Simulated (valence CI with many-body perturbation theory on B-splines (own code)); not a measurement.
E1 transitions of At54+

Level of theory: relativistic CI+MBPT: three valence electrons over a frozen Dirac-Fock core [Ar] 3d10, a basis of 11 s, 11 p, 10 d, 8 f, 5 g, 2 h functions for each j, with the one-electron correlation potential Σ1, the two-electron term Σ2, the three-electron term Σ3, Breit, model QED; selected CI, second order for the rest, scaled by the run's own slope (own B-spline code, finite nucleus).

No measured spectrum was set against this ion. As an estimate, large intervals hold to a few tenths of a per cent, small ones and those within an open d or f shell to about a per cent.

Lines 151 to 200 of 568 in falling wavelength, among levels below 90.633 Ry, chosen from the strongest by gf and those to the six lowest levels. Wavelengths and rates use the calculated energies. Electric multipoles are in the length gauge, E1 and E2 with the static RPA response of the core. Weak lines are less certain than strong ones. Lines between different terms over intervals too small for the method are left out, as are lines whose strength nearly cancels. The highest levels of a list are the least certain.

Levels are named by their leading jj configuration (3d3/2^4 stands for four electrons in 3d with j = 3/2), which in mixed levels can hold well under half, so a name can repeat and another be missing. Letters in brackets count levels of one name in rising energy.

```csv
λ vac (nm),Upper,Lower,A (s⁻¹),S (a.u.)
5.283,(4p1/2 4d3/2 4d5/2) J=5/2 [a],(4p1/2 4p3/2 4d3/2) J=3/2 [a],1.35e+11,5.90e-02
5.281,(4s 4d5/2 4f7/2) J=7/2,(4s 4p3/2 4f5/2) J=5/2,1.78e+11,1.03e-01
5.280,(4p1/2 4d5/2^2) J=5/2,(4p1/2 4p3/2 4d5/2) J=7/2 [b],1.26e+11,5.51e-02
5.279,(4p1/2 4d3/2 4d5/2) J=7/2 [a],(4p1/2 4p3/2 4d3/2) J=5/2 [a],1.68e+11,9.76e-02
5.275,(4p1/2 4d5/2^2) J=7/2,(4p1/2 4p3/2 4d5/2) J=5/2 [b],1.23e+12,7.14e-01
5.270,(4s 4d5/2 4f7/2) J=13/2,(4s 4p3/2 4f7/2) J=11/2,5.42e+11,5.48e-01
5.257,(4p1/2 4d5/2^2) J=7/2,(4p1/2 4p3/2 4d5/2) J=7/2 [b],8.69e+10,4.99e-02
5.244,(4s 4d3/2 4d5/2) J=9/2,(4s 4p3/2 4d3/2) J=7/2,5.25e+10,3.74e-02
5.241,(4s 4p1/2 4d5/2) J=3/2,(4s 4p1/2 4p3/2) J=3/2 [b],1.19e+11,3.38e-02
5.238,(4s 4d5/2^2) J=1/2,(4s 4p3/2 4d5/2) J=3/2 [b],6.42e+11,9.11e-02
5.231,(4s 4d3/2 4d5/2) J=7/2 [a],(4s 4p3/2 4d3/2) J=5/2 [a],1.20e+11,6.77e-02
5.227,(4s 4p3/2 4f5/2) J=9/2,(4s 4p3/2 4d5/2) J=9/2,1.51e+11,1.06e-01
5.226,(4s 4d3/2 4d5/2) J=5/2 [c],(4s 4p3/2 4d3/2) J=3/2 [b],1.02e+11,4.32e-02
5.225,(4p1/2 4d3/2 4d5/2) J=5/2 [a],(4p1/2 4p3/2 4d3/2) J=5/2 [a],2.23e+11,9.42e-02
5.223,(4s 4d5/2 4f5/2) J=5/2 [a],(4s 4p3/2 4f5/2) J=3/2 [b],1.63e+11,6.86e-02
5.222,(4s 4d5/2 4f5/2) J=11/2,(4s 4p3/2 4f7/2) J=11/2,6.09e+10,5.14e-02
5.218,(4s 4d5/2 4f7/2) J=9/2,(4s 4p3/2 4f7/2) J=7/2 [a],2.15e+11,1.51e-01
5.218,(4s 4d5/2^2) J=3/2,(4s 4p3/2 4d5/2) J=1/2,4.96e+11,1.39e-01
5.205,(4s 4d5/2 4f5/2) J=7/2 [a],(4s 4d3/2 4d5/2) J=5/2 [c],2.40e+11,1.33e-01
5.204,(4p1/2 4d3/2 4d5/2) J=3/2 [a],(4p1/2 4p3/2 4d3/2) J=3/2 [a],3.08e+11,8.58e-02
5.203,(4p1/2^2 4d5/2) J=5/2,(4p1/2^2 4p3/2) J=3/2,4.09e+11,1.70e-01
5.194,(4p1/2 4d3/2 4d5/2) J=3/2 [b],(4p1/2 4p3/2 4d3/2) J=3/2 [b],1.55e+11,4.29e-02
5.188,(4s 4p3/2 4d5/2) J=5/2 [a],(4s 4p3/2^2) J=5/2,4.08e+11,1.69e-01
5.188,(4s 4d5/2 4f5/2) J=3/2 [b],(4s 4p3/2 4f7/2) J=5/2 [a],1.35e+11,3.72e-02
5.186,(4p1/2 4p3/2 4d5/2) J=3/2 [b],(4p1/2 4p3/2^2) J=1/2,4.42e+11,1.22e-01
5.186,(4p1/2 4d5/2^2) J=1/2,(4p1/2 4p3/2 4d5/2) J=3/2 [b],7.57e+11,1.04e-01
5.185,(4s 4d5/2 4f5/2) J=9/2,(4s 4p3/2 4f5/2) J=7/2 [a],5.58e+11,3.84e-01
5.178,(4s 4p3/2 4f5/2) J=3/2 [b],(4s 4p3/2 4d3/2) J=3/2 [b],2.52e+11,6.89e-02
5.175,(4s 4d5/2 4f5/2) J=5/2 [a],(4s 4d3/2 4d5/2) J=5/2 [c],1.25e+11,5.12e-02
5.171,(4p1/2 4p3/2 4d5/2) J=1/2,(4p1/2 4p3/2^2) J=1/2,6.58e+11,8.98e-02
5.167,(4s 4d3/2 4d5/2) J=5/2 [a],(4s 4p3/2 4d3/2) J=5/2 [a],1.50e+11,6.12e-02
5.163,(4p1/2 4d3/2 4d5/2) J=1/2,(4p1/2 4p3/2 4d3/2) J=1/2 [a],4.84e+11,6.58e-02
5.161,(4s 4d3/2 4d5/2) J=5/2 [a],(4s 4p3/2 4d3/2) J=3/2 [a],1.49e+11,6.05e-02
5.147,(4s 4p3/2 4d5/2) J=1/2,(4s 4p3/2^2) J=1/2,7.11e+11,9.57e-02
5.145,(4s 4d5/2 4f5/2) J=11/2,(4s 4p3/2 4f7/2) J=9/2 [a],3.91e+11,3.15e-01
5.136,(4s 4d5/2^2) J=1/2,(4s 4p3/2 4d5/2) J=1/2,3.30e+11,4.41e-02
5.133,(4s 4d5/2 4f7/2) J=7/2,(4s 4p3/2 4f7/2) J=5/2 [a],7.34e+10,3.92e-02
5.132,(4s 4p1/2 4d5/2) J=7/2,(4s 4p1/2 4p3/2) J=5/2,4.38e+11,2.34e-01
5.127,(4s 4p3/2 4f7/2) J=5/2 [b],(4s 4p3/2 4d5/2) J=5/2 [a],3.18e+11,1.27e-01
5.115,(4s 4d5/2 4f5/2) J=7/2 [a],(4s 4d3/2 4d5/2) J=5/2 [b],3.58e+11,1.89e-01
5.113,(4s^2 4d5/2) J=5/2,(4s^2 4p3/2) J=3/2,5.64e+11,2.24e-01
5.105,(4s 4d5/2 4f7/2) J=9/2,(4s 4p3/2 4f7/2) J=9/2 [a],2.96e+11,1.94e-01
5.104,(4s 4d5/2 4f5/2) J=3/2 [a],(4s 4p3/2 4f5/2) J=1/2,1.65e+11,4.33e-02
5.090,(4p3/2^2 4d5/2) J=3/2,(4p3/2^3) J=3/2,9.89e+11,2.58e-01
5.090,(4s 4d5/2^2) J=9/2,(4s 4p3/2 4d5/2) J=7/2 [a],5.84e+11,3.80e-01
5.078,(4s 4d3/2 4d5/2) J=3/2,(4s 4p3/2 4d3/2) J=1/2 [a],3.00e+11,7.75e-02
5.076,(4p1/2 4p3/2 4d5/2) J=7/2 [b],(4p1/2 4p3/2^2) J=5/2,8.57e+11,4.42e-01
5.076,(4s 4d3/2 4d5/2) J=3/2,(4s 4p3/2 4d3/2) J=3/2 [a],2.22e+11,5.72e-02
5.072,(4s 4d5/2 4f5/2) J=5/2 [a],(4s 4p3/2 4f5/2) J=3/2 [a],1.65e+11,6.38e-02
5.069,(4p1/2 4p3/2 4f7/2) J=7/2 [a],(4p1/2 4p3/2 4d3/2) J=5/2 [b],1.42e+11,7.30e-02
```

Run time: the run behind this took 76 s on one thread of Arm Neoverse V2. The host was shared with other jobs.
